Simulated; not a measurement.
Harmonic frequencies (cm⁻¹) at PBE0-D4/def2-TZVP from the program: 39, 81, 157, 182, 313, 386, 480, 554, 600, 661, 705, 777, 823, 876, 892, 938, 954, 980, 1157, 1271, 1450, 1453, 2178, 2198, 2553, 2618, 2624, 3054, 3138, 3144.

Each molecule was computed in one conformer, which needn't be the lowest.

Problem. Which molecule is it?
A. `BC(B)[SiH3]`
B. `BB[SiH2]C`
C. `C=NBC[SiH3]`
D. `BBC[SiH3]`

Solution. B.

Wall-clock times of runs on species here: PBE0-D4/def2-TZVP vibrational analysis (4 runs), 84 s to 3.5 min each. They ran on 2 to 4 threads of AMD EPYC 9R45 or Arm Neoverse V1 (where recorded). Some shared hosts; development build.
